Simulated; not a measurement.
Reactions of `[F][Ti]([F])([I])[I]`.

Computed with an electronic-structure code on PBE0-D4/def2-TZVP structures; ΔE is electronic, products minus reactants. CBS: MP2 limit from def2 TZ/QZ plus the TZ coupled-cluster correction, frozen cores. This one scheme is used for every species. Double bonds are as drawn, so ΔE can hold a change between cis and trans. DFT in def2-TZVPP. Elements past krypton have def2 core potentials. For Br, I, K, Ti outer-core shells are correlated without core-valence functions, which leaves a few kJ/mol of doubt a bond. Scalar relativity is left out up to krypton.

```json
{"reaction": "`[F][Ti]([F])([I])[I]` + `F/C=C/Br` → `[F][Ti]([F])([F])[I]` + `Br/C=C/I`", "PBE0-D4 (eV)": "-0.60", "PBE-D4 (eV)": "-0.63", "CCSD(T)/CBS(def2) (eV)": "-0.65"}
{"reaction": "`[F][Ti]([F])([I])[I]` + HCl → `[F][Ti]([F])([Cl])[I]` + HI", "PBE0-D4 (eV)": "-0.07", "PBE-D4 (eV)": "-0.06", "CCSD(T)/CBS(def2) (eV)": "-0.03"}
{"reaction": "`[F][Ti]([F])([I])[I]` + `[Cl][K]` → `[F][Ti]([F])([Cl])[I]` + `[K][I]`", "PBE0-D4 (eV)": "-0.46", "PBE-D4 (eV)": "-0.39", "CCSD(T)/CBS(def2) (eV)": "-0.37"}
{"reaction": "`[F][Ti]([F])([I])[I]` + H–F → `[F][Ti]([F])([F])[I]` + HI", "PBE0-D4 (eV)": "-0.25", "PBE-D4 (eV)": "-0.28", "CCSD(T)/CBS(def2) (eV)": "-0.13"}
```

Largest T1 diagnostic: 0.023, for `[F][Ti]([F])([Cl])[I]`.

Wall-clock times of runs on species here (2 to 6 atoms): PBE-D4/def2-TZVPP single point (10 runs), 0.2 to 4.5 s each; PBE0-D4/def2-TZVP vibrational analysis (10 runs), 1.2 to 92 s each. They ran on 2 to 4 threads of various AMD EPYC, Arm Neoverse and Intel Xeon processors (where recorded). Some hosts were shared, and the program was a development build.
